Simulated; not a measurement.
A set of 12 reactions (group exchange), with CCSD(T)/CBS values in kJ/mol:

| reaction | ΔE |
| --- | --- |
| `[F][SnH2][I]` + `CC` → `C[CH2][SnH2][F]` + HI | 130.4 |
| `N#C[Si](Cl)(Cl)C#N` + `CC(O)F` → `N#C[Si](F)(Cl)Cl` + `CC(O)C#N` | -139.3 |
| `CC(Cl)C=N` + BH₃ → `BC(C)C=N` + HCl | -55.6 |
| `N#C[Si](Cl)(Cl)C#N` + `CC(C)C#N` → `N#C[Si](Cl)(C#N)C#N` + `CC(C)Cl` | 118.7 |
| `CO[SiH2]CF` + `CF` → `FC[SiH2]CF` + CH₃OH | 113.3 |
| `OB[SiH2][SiH2]F` + `[CH3][AlH2]` → `[CH3][AlH][SiH2]F` + `OB[SiH3]` | 10.4 |
| `[CH3][SnH2][CH2]F` + SiH₄ → `F[CH2][SnH2][SiH3]` + CH₄ | -47.7 |
| `N#CO[SiH3]` + `FBF` → `N#CB(F)F` + `O[SiH3]` | -109.0 |
| `[Cl][SnH2][SeH]` + `C=C(O)CO` → `C=C([SeH])CO` + `[OH][SnH2][Cl]` | 47.2 |
| `[OH][AlH][SiH2]O` + `N=CI` → `[OH][AlH][I]` + `N=C[SiH2]O` | -212.0 |
| `O[CH2][SnH2][OH]` + `COCCO` → `C[O][SnH2][OH]` + `OCCCO` | -82.6 |
| `FC1([SeH])C[SiH2]1` + `[SiH3][SeH]` → `[SeH][SiH2][SeH]` + `FC1C[SiH2]1` | -97.1 |

Computed with an electronic-structure code on PBE0-D4/def2-TZVP structures; ΔE is electronic, products minus reactants. CCSD(T)/CBS is the MP2 limit (def2-TZVPP, def2-QZVPP) plus CCSD(T) − MP2 in def2-TZVPP, frozen cores. This one scheme is used for every species. Functionals use def2-TZVPP. def2 core potentials past Kr. For I, Se, Sn outer-core shells are correlated without core-valence functions, which leaves a few kJ/mol of doubt a bond. Scalar relativity is left out up to krypton. One conformer a species, not always the lowest.

Task: Give the mean, mean absolute and largest difference (level minus CCSD(T)/CBS, kJ/mol) for: r2SCAN-D4, PBE0-D4, ωB97M-V, B2PLYP, r2SCAN, HF/def2-TZVPP, SCS-MP2/def2-TZVPP, CCSD/def2-TZVPP, CCSD(T)/def2-TZVPP, HF/def2-QZVPP, MP2/def2-QZVPP, HF/CBS(def2), MP2/CBS(def2), CCSD/CBS(def2). (Estimate.)

Result: Computed: 
| level | mean | mean absolute | largest |
| --- | --- | --- | --- |
| r2SCAN-D4 | 3.0 | 5.7 | 12.3 |
| PBE0-D4 | 3.5 | 8.3 | 17.2 |
| ωB97M-V | 1.8 | 3.7 | 9.3 |
| B2PLYP | 2.2 | 2.6 | 7.4 |
| r2SCAN | 2.9 | 5.7 | 12.8 |
| HF/def2-TZVPP | 3.4 | 10.8 | -21.6 |
| SCS-MP2/def2-TZVPP | 0.6 | 4.2 | -9.4 |
| CCSD/def2-TZVPP | 0.0 | 2.8 | -10.1 |
| CCSD(T)/def2-TZVPP | 0.4 | 3.2 | -12.2 |
| HF/def2-QZVPP | 3.3 | 11.1 | 20.3 |
| MP2/def2-QZVPP | -0.5 | 3.2 | -8.1 |
| HF/CBS(def2) | 3.3 | 11.1 | 20.6 |
| MP2/CBS(def2) | -0.6 | 3.6 | -9.8 |
| CCSD/CBS(def2) | -0.3 | 1.8 | -3.9 |

The largest T1 diagnostic in the set is 0.014, for `OB[SiH2][SiH2]F` (customary mark 0.02).

CCSD(T)/CBS is a level of theory with its own doubt, and the functionals carry their triple-zeta basis error, so these figures describe this set and don't rank the functionals.

Wall times of runs on species here (2 to 13 atoms): PBE0-D4/def2-TZVPP single point (47 runs), 0.2 to 10 s each on 2 to 4 threads; B97M-V/def2-TZVPP single point (37 runs), 0.7 to 19 s each on 2 to 4 threads; wB97M-V/def2-TZVPP single point (47 runs), 0.8 to 25 s each on 2 to 4 threads; MP2/def2-QZVPP single point (37 runs), 4.3 to 53 s each on 2 to 4 threads, plus one NVIDIA H100 GPU for 2 of the runs; PBE0-D4/def2-TZVP relaxation (47 runs), 0.65 to 70 s each on 2 to 4 threads, plus one NVIDIA H100 GPU for 2 of the runs; PBE0-D4/def2-TZVP vibrational analysis (37 runs), 1.5 s to 3.9 min each on 2 to 4 threads. They ran on various AMD EPYC, Arm Neoverse and Intel Xeon processors (where recorded). Some hosts and some GPUs were shared with other jobs. The program was a development build.
